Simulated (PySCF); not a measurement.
## SnAt from Hartree–Fock to correlated methods

State: ²Π (doublet), unpaired electrons π ↑. Set-up: basis Sn cc-pVDZ-PP with ECP28, At cc-pVDZ-PP with ECP60; scalar-relativistic core potentials; PySCF 2.14. De refers to Sn + At in their high-spin ground configurations, without counterpoise correction. The functionals are run spin-unrestricted. A positive dipole means Sn(−)At(+).

| Level | Re (Å) | ωe (cm⁻¹) | De (eV) | μ (D) |
| --- | --- | --- | --- | --- |
| UHF | 2.862 | 163 | 1.56 | -2.98 |
| UHF-MP2 | 2.836 | 171 | 2.45 | n/a |
| UHF-SCS-MP2 | 2.848 | 168 | 2.34 | n/a |
| UHF-CCSD | 2.850 | 167 | 2.29 | n/a |
| UHF-CCSD(T) | 2.852 | 166 | 2.39 | n/a |
| PBE | 2.845 | 164 | 2.99 | -1.79 |
| PW91 | 2.843 | 164 | 3.02 | -1.78 |
| r²SCAN | 2.827 | 169 | 2.85 | -1.90 |
| PBE0 | 2.822 | 170 | 2.81 | -2.07 |
| M06 | 2.844 | 167 | 3.08 | -1.70 |
| M06-2X | 2.832 | 168 | 2.34 | -2.87 |

The bond length runs from 2.822 Å (PBE0) to 2.862 Å (UHF). De spans 1.56 eV (UHF, mean field) to 3.08 eV (M06, hybrid meta-GGA). Correlation at CCSD(T) changes the Hartree–Fock bond energy by +0.83 eV; the triples alone change it by +0.10 eV.

Correlated steps freeze 8 core orbitals. Correlated levels converge slowly with the basis: in double zeta they bind strong bonds too weakly, by up to about 1 eV, and carry superposition errors of some tenths. Spin–orbit coupling is left out, which matters for elements this heavy, above all for dissociation energies. The state is the lowest determinant that a PBE0 search found; another state may lie lower at other levels.
